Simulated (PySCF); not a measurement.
**Finite-field polarisability of O⁻ (oxygen, charge -1)**

[He] 2s2 2p5, 2P determinant. All numbers are calculated (PySCF 2.14, the non-relativistic Hamiltonian (point nucleus), in aug-cc-pVQZ). Frozen: 1s2. Energy changes in a uniform field (μhartree):

| axis | F (au) | HF | MP2 | CCSD | CCSD(T) |
| --- | --- | --- | --- | --- | --- |
| x | 0.0045 | -100.448 | -122.957 | -118.991 | -124.633 |
| x | 0.009 | -401.950 | -492.148 | -476.284 | -498.908 |
| y | 0.0035 | -98.127 | -122.156 | -119.138 | -127.733 |
| y | 0.007 | -393.280 | -488.818 | -477.240 | -511.614 |

By symmetry the remaining axis equals y.

Derive α along x at CCSD(T) from the two fields.

With ΔE = −αF²/2 − γF⁴/24, α = −(16 ΔE(F) − ΔE(2F))/(6F²) = 12.31 bohr³.

And the mean polarisability at each level?

The components xx, yy, zz at CCSD(T) are 12.31, 20.84, 20.84, the third axis being equal by symmetry to one of the two computed. Means: HF 13.98, MP2 17.34, CCSD 16.88, CCSD(T) 18.00 bohr³.

The polarisability of an anion needs two sets of diffuse s and p functions; this basis lacks them, so these values show the method and not the converged property.
